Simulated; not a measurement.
Computed with an electronic-structure code on PBE0-D4/def2-TZVP structures; ΔE is electronic, products minus reactants. CBS: MP2 limit from def2 TZ/QZ plus the TZ coupled-cluster correction, frozen cores. This one scheme is used for every species. DFT in def2-TZVPP. HSE06 is defined as in plane-wave codes. One conformer a species, not always the lowest.

`CSCF` + `[OH][AlH][OH]` → `[OH][AlH][O]CF` + CH₃SH  (substitution at a C–S bond)

| level | ΔE (kJ/mol) |
| --- | --- |
| HSE06-D4 | 9.2 |
| ωB97M-V | 7.6 |
| revPBE | 12.9 |
| r2SCAN | 8.6 |
| PBE0 | 8.7 |
| CAM-B3LYP | 2.1 |
| RPA@PBE/def2-TZVPP | 1.1 |
| HF/def2-SVP | -35.4 |

What does CCSD(T)/CBS give? (Best estimate.)

Computed: +12.7 kJ/mol. The listed levels differ from it by -3.5, -5.1, 0.2, -4.1, -4.0, -10.6, -11.6, -48.1 kJ/mol.

Largest T1 diagnostic among the species: 0.013.

From BLYP to BHLYP (50 % exact exchange), in def2-TZVPP and without D4, ΔE moves by −8.0 kJ/mol. At CCSD(T), def2-SVP lies −32.9 kJ/mol from the extrapolated value and def2-TZVPP −7.0 kJ/mol. In def2-TZVPP, CCSD(T) changes the Hartree–Fock value by +16.3 kJ/mol (the triples alone add +2.6 kJ/mol) and MP2 changes it by +23.7 kJ/mol.

CCSD(T)/CBS has its own doubt, a few kJ/mol and more with outer-core shells, so smaller differences from it don't rank the levels.

Wall-clock times of runs on species here (6 to 9 atoms): PBE0-D4/def2-TZVPP single point (4 runs), 0.35 to 3.5 s each; PBE0-D4/def2-TZVP vibrational analysis (4 runs), 7.5 s to 2.4 min each. They ran on 2 to 4 threads of various Arm Neoverse and Intel Xeon processors. The hosts were shared, and the program was a development build.
